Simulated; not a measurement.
Consider the redistribution: `NB(N)F` + `CO[Si](C)(O)Br` → `COB(N)F` + `C[Si](N)(O)Br`.

Computed with an electronic-structure code on PBE0-D4/def2-TZVP structures; ΔE is electronic, products minus reactants. CCSD(T)/CBS adds triple-zeta CCSD(T) − MP2 to the extrapolated MP2 energy (def2 sets, frozen cores). This one scheme is used for every species. Functionals use def2-TZVPP. For Br outer-core shells are correlated without core-valence functions, which leaves a few kJ/mol of doubt a bond. Scalar relativity is left out up to krypton. Each species was taken in one conformer, which may not be the lowest.

```tsv
species	r2SCAN-D4 energy (Eh)
`NB(N)F`	-236.74423
`CO[Si](C)(O)Br`	-3094.63755
`COB(N)F`	-295.91493
`C[Si](N)(O)Br`	-3035.46132
```

(1) Work out ΔE.

Largest T1 diagnostic among the species: 0.011.

Answers

(1) ΔE = (-295.91493) + (-3035.46132) − (-236.74423) − (-3094.63755) = 0.00553 Eh = +14.5 kJ/mol. CCSD(T)/CBS gives +15.8 kJ/mol.

Wall-clock time of a run on species here: PBE0-D4/def2-TZVP vibrational analysis, 55 s. It ran on 2 threads (processor not recorded). Development build of the program.
